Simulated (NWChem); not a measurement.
```
               SMILES    formula       geometry optimised at
-  ------------------  ---------  --------------------------
A  [Cl][AlH][O][SiH3]  AlSiH4OCl  B3LYP/6-31G* (spherical d)
B                CBBr     CH4BBr               PBE0/def2-SVP
C   [F][In]([Cl])[Cl]     InCl2F         PBE-D3(BJ)/def2-SVP
D         [SeH][Se]Br     HSe2Br               PBE0/def2-SVP
```

**Question.** Rank by vertical ionisation energy (ΔSCF), lowest first, as NWChem gives it at B3LYP/def2-SVP; def2 core potentials past Kr. Flexible species stand in one conformer each, which need not be the lowest.

**Answer.** D (8.95 eV), B (10.35 eV), A (10.70 eV), C (11.53 eV)
